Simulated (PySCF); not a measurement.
**Levels of Bk⁹⁴⁺ from EOM-EA-GCCSD**

Reference: closed-shell Bk⁹⁵⁺, 1s2; one electron is added. Calculated with PySCF 2.14, two-component X2C-1e with screened spin-orbit coupling, an uncontracted even-tempered set (15 s from 45 bohr⁻², ratio 2.6; 13 p from 59 bohr⁻², ratio 2.6; 6 d from 61 bohr⁻², ratio 2.8; 3 f from 2500 bohr⁻², ratio 2.8); frozen nothing; the 26 highest virtual spinors dropped; of the others 56 kept and the rest restored at second order. No Breit or QED terms. Binding energies in eV.

```json
{"level": "2s1/2", "Koopmans": "37527.2", "second order": "37527.6", "EOM-CCSD": "37527.6"}
{"level": "2p1/2", "Koopmans": "37247.5", "second order": "37248.2", "EOM-CCSD": "37248.2"}
{"level": "2p3/2", "Koopmans": "31732.2", "second order": "31732.6", "EOM-CCSD": "31732.6"}
```

Electric-dipole lines between these computed levels:

| lower | upper | ΔE (eV) | vacuum wavelength (nm) |
| --- | --- | --- | --- |
| 2s1/2 | 2p1/2 | 279.38 | 4.438 |
| 2s1/2 | 2p3/2 | 5795.0 | 0.2139 |

For comparison, the ionisation energy of Bk⁹⁴⁺ is 37457.6 ± 0.9 eV (theoretical estimate listed by NIST; NIST Atomic Spectra Database, ionization energies).

Only part of the computed levels is shown.
